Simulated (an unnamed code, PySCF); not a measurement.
This unnamed-code input computes a r2SCAN/def2-TZVPD energy:

Unnamed-code input:
```yaml
crystal:
  periodic: [false, false, false]
  atoms:
    - {symbol: Si, position_ang: [-0.00084749, -0.02387759, -0.79962295]}
    - {symbol: C, position_ang: [0.63117427, 0.02625407, 0.93227340]}
    - {symbol: C, position_ang: [-0.62919679, 0.02946031, 0.93351348]}
basis:
  gaussian:
    orbitals: def2-TZVPD
hamiltonian:
  xc: {name: r2SCAN}
output: {forces: true}
```

### Question
Write the same calculation for PySCF and say what it gives.

### Answer

```python
from pyscf import gto, scf, dft

mol = gto.M(
    atom='''
    Si   -0.00084749   -0.02387759   -0.79962295
    C     0.63117427    0.02625407    0.93227340
    C    -0.62919679    0.02946031    0.93351348
    ''',
    basis='def2-tzvpd',
    charge=0,
    spin=0,
    verbose=4,
)

mf = dft.RKS(mol, xc='r2scan').density_fit(auxbasis='def2-universal-jkfit')
mf.grids.level = 4
mf.conv_tol = 1e-9
mf.max_cycle = 100
mf.max_memory = 1500
mf.kernel()
if not mf.converged:
    mf = mf.newton()
    mf.kernel(mf.make_rdm1())
mf.analyze()
```
It gives -365.47964 Eh, and the unnamed code -365.47961 Eh, a difference of 0.03 mEh, from the treatment of integrals and grids.
